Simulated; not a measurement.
Values are calculated unless marked as measured or tabulated.
Ag, 47 electrons, occupied as [Kr] 4d10 5s1.

Code: a radial shooting solver on a logarithmic mesh with Libxc functionals. Model: Dirac Kohn-Sham, PBEsol, spin-unpolarised, spherical densities, finite nucleus; Fermi nuclear charge, rms radius 4.5454 fm.

Energy parts (eV):
total: -144617.587
kinetic: 151328.199
electron-nucleus: -350792.559
Hartree: 58843.266
exchange-correlation: -3996.493

Orbitals (lengths in bohr, moments of r in powers of bohr; <r^-3> diverges for s and p1/2; r(max) is where P^2 peaks):
orbital  occ.  eigenvalue (eV)      <r^4>   r(max)  <r^-3>  small-component weight
1s1/2       2        -25300.18  4.457e-06  0.02016       -                2.96e-02
2s1/2       2        -3724.409  0.0007913   0.1141       -                6.20e-03
2p1/2       2        -3461.711  0.0005152  0.08820       -                6.22e-03
2p3/2       4        -3286.537  0.0005939  0.09246    3493                5.97e-03
3s1/2       2        -682.5759    0.03712   0.3330       -                1.74e-03
3p1/2       2        -578.0525    0.03675   0.3193       -                1.69e-03
3p3/2       4        -547.1360    0.04118   0.3293   626.8                1.62e-03
3d3/2       4        -361.8926    0.03732   0.2721   96.32                1.51e-03
3d5/2       6        -355.6641    0.03869   0.2749   90.67                1.49e-03
4s1/2       2         -94.9072      1.346   0.8223       -                4.43e-04
4p1/2       2         -62.0081      1.930   0.8595       -                3.84e-04
4p3/2       4         -56.8994      2.207   0.8847   103.4                3.64e-04
4d3/2       4          -7.7929      13.80    1.030   8.932                2.08e-04
4d5/2       6          -7.2348      15.19    1.042   8.241                2.02e-04
5s1/2       1          -4.4221      233.1    2.491       -                3.74e-05

The highest occupied level is 5s1/2 at -4.422 eV. Summed over all electrons, <r^2> = 48.20 bohr^2, which gives a Langevin (diamagnetic) susceptibility term of -38.2 x 10^-6 cm^3/mol. For comparison, the ionisation energy in NIST's Atomic Spectra Database is 7.576 eV (measured). In exact Kohn-Sham theory the highest level is minus the ionisation energy, but local and semilocal functionals leave it too shallow, through self-interaction and a potential that decays too fast; potentials with the right tail come closer. The density falls to 0.001 e/bohr^3 at r = 4.25 bohr. The electron density at the nucleus is 1.455e+05 e/bohr^3.

Beside tabulated values, note that spin-unpolarised runs miss the spin-polarisation part of the exchange energy of open shells.

The calculation behind this needed 0.14 s (wall time) on one thread (processor not recorded).
